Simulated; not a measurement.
Values are calculated unless marked as measured or tabulated.
Kr2+, 34 electrons, occupied as [Ar] 3d10 4s2 4p3 5p1 (not the ground configuration). Level of theory: Dirac Kohn-Sham, PBE, spin-unpolarised, spherical densities, point nucleus; open shells are shared between the two j in proportion to 2j + 1 (a radial shooting solver on a logarithmic mesh with Libxc functionals).

Spin-orbit splittings of the eigenvalues, e(l+1/2) - e(l-1/2), with zeta = 2 splitting/(2l+1) and mean radii in bohr:

shell,occ.,splitting (eV),zeta (eV),<r> j=l-1/2,<r> j=l+1/2
2p,6,53.84,35.89,0.1573,0.1613
3p,6,7.929,5.286,0.5330,0.5434
3d,10,1.308,0.5234,0.5515,0.5553
4p,3,0.8789,0.5859,1.658,1.686
5p,1,0.1498,0.09988,4.224,4.271

Cost: the run behind this took 0.12 s on one thread (processor not recorded).
